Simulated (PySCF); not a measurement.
Intended: BO, doublet, geometry from GFN2-xTB, B3LYP/def2-SVP, IEF-PCM(water) (PySCF).

PySCF was given this input:
```python
from pyscf import gto, scf, dft, solvent

mol = gto.M(
    atom='''
B    -0.000000   -0.000000   -0.729159
O     0.000000    0.000000    0.455724
''',
    basis='def2-svp',
    charge=0,
    spin=1,
    verbose=4,
)

mf = dft.UKS(mol)
mf.xc = 'b3lyp'
mf.PCM()
mf.kernel()
```

It wrote (shortened):

```
PySCF version 2.14.0

[INPUT] verbose = 4
[INPUT] num. atoms = 2
[INPUT] num. electrons = 13
[INPUT] charge = 0
[INPUT] spin (= nelec alpha-beta = 2S) = 1
[INPUT] symmetry False subgroup None
[INPUT] Mole.unit = angstrom
[INPUT] Symbol           X                Y                Z      unit          X                Y                Z       unit  Magmom
[INPUT]  1 B      0.000000000000   0.000000000000  -0.729159000000 AA    0.000000000000   0.000000000000  -1.377910811262 Bohr   0.0
[INPUT]  2 O      0.000000000000   0.000000000000   0.455724000000 AA    0.000000000000   0.000000000000   0.861193548391 Bohr   0.0

nuclear repulsion = 17.8642857031454
number of shells = 12
number of NR pGTOs = 48
number of NR cGTOs = 28
basis = def2-svp
ecp = {}

******** <class 'pyscf.dft.uks.UKS'> ********
method = UKS
initial guess = minao
damping factor = 0
level_shift factor = 0
DIIS = <class 'pyscf.scf.diis.CDIIS'>
diis_start_cycle = 1
diis_space = 8
diis_damp = 0
SCF conv_tol = 1e-09
SCF conv_tol_grad = None
SCF max_cycles = 50
direct_scf = True
direct_scf_tol = 1e-13
number electrons alpha = 7  beta = 6
XC library pyscf.dft.libxc version 7.1.2
    S. Lehtola, C. Steigemann, M. J. T. Oliveira, and M. A. L. Marques,  SoftwareX 7, 1–5 (2018)
XC functionals = b3lyp
    P. J. Stephens, F. J. Devlin, C. F. Chabalowski, and M. J. Frisch,  J. Phys. Chem. 98, 11623 (1994)
radial grids:
    Treutler-Ahlrichs [JCP 102, 346 (1995); DOI:10.1063/1.469408] (M4) radial grids

becke partition: Becke, JCP 88, 2547 (1988); DOI:10.1063/1.454033
pruning grids: <function nwchem_prune>
grids dens level: 3
symmetrized grids: False
atomic radii adjust function: <function treutler_atomic_radii_adjust>
small_rho_cutoff = 0
Set gradient conv threshold to 3.16228e-05
tot grids = 28128
init E= -100.063309866491

cycle= 1 E= -99.768953957496  delta_E= 0.294  |g|= 0.641  |ddm|= 1.34
cycle= 2 E= -97.7311522220127  delta_E= 2.04  |g|= 2.06  |ddm|= 1.57
cycle= 3 E= -99.9459980705782  delta_E= -2.21  |g|= 0.0812  |ddm|= 1.33
cycle= 4 E= -99.9508093073994  delta_E= -0.00481  |g|= 0.0178  |ddm|= 0.127
cycle= 5 E= -99.9510352721898  delta_E= -0.000226  |g|= 0.00397  |ddm|= 0.0321
cycle= 6 E= -99.9510604097426  delta_E= -2.51e-05  |g|= 0.00156  |ddm|= 0.00739
cycle= 7 E= -99.9510676805587  delta_E= -7.27e-06  |g|= 0.000581  |ddm|= 0.00463
cycle= 8 E= -99.9510687114762  delta_E= -1.03e-06  |g|= 0.000126  |ddm|= 0.00221
cycle= 9 E= -99.9510687301627  delta_E= -1.87e-08  |g|= 4.54e-05  |ddm|= 0.000259
cycle= 10 E= -99.9510687312654  delta_E= -1.1e-09  |g|= 9.98e-07  |ddm|= 4.43e-05
cycle= 11 E= -99.9510687312661  delta_E= -7.39e-13  |g|= 9.54e-08  |ddm|= 1.58e-06
Extra cycle  E= -99.951068731266  delta_E= 8.53e-14  |g|= 1.57e-07  |ddm|= 1.82e-07
converged SCF energy = -99.951068731266  <S^2> = 0.7571367  2S+1 = 2.007124
```

Problem. What went wrong, and how is it mended?

Solution. mf.PCM() returns a new object, which wasn't kept. The run ends without an error, but with the wrong result: -99.95107 Eh against -99.95515 Eh for the correct input (2.56 kcal/mol). Mend: mf = mf.PCM().
```diff
 mf.xc = 'b3lyp'
-mf.PCM()
+mf = mf.PCM()
+mf.with_solvent.method = 'IEF-PCM'
+mf.with_solvent.eps = 78.3553
 mf.kernel()
```
